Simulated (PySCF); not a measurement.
A geometry optimisation was started from the structure below. C2H5AlO (intended: SMILES C=C[O][AlH2]), torsions set: C1-C2-O3-Al4 = -120 deg, C2-O3-Al4-H8 = -120 deg.

```xyz
9

C     -1.4442    -0.7396     0.8806
C     -0.2004    -0.7829     0.4218
O      0.6347     0.3211     0.5712
Al     1.3770     1.1939    -0.8958
H     -1.8181     0.1495     1.3720
H     -2.0965    -1.5956     0.7665
H      0.1563    -1.6819    -0.0675
H      2.9640     1.2854    -1.0495
H      0.4272     1.8502    -1.9991
```
Charge 0, spin multiplicity 1.

Calculation: B3LYP-D3(BJ)/def2-SVP, restricted, density fitting as run in PySCF.

After 23 energy evaluations the energy has fallen by 0.49 eV and the intended bonds are there. The end point (Cs): minimum. The set torsions now read -180, 180°.

Final geometry:
```xyz
9

C     -1.3715    -0.8910     1.2113
C     -0.6431    -0.5787     0.1350
O      0.3454     0.3386     0.1442
Al     1.4854     1.0411    -0.9279
H     -1.1934    -0.4034     2.1727
H     -2.1580    -1.6435     1.1371
H     -0.8249    -1.0716    -0.8324
H      2.4289     2.1245    -0.2879
H      1.5029     0.5621    -2.4341
```

The multiplicity was held at 1; other spin states were not compared, and one may lie lower. Bonds are judged by distance (1.2 times the sum of covalent radii, 1.32 for bridging hydrogen, 1.5 where pieces are held stiffly; atoms across a flat four-ring of two O, N, S or halogen bridges, and doubly bridged s-block atoms, are not joined).
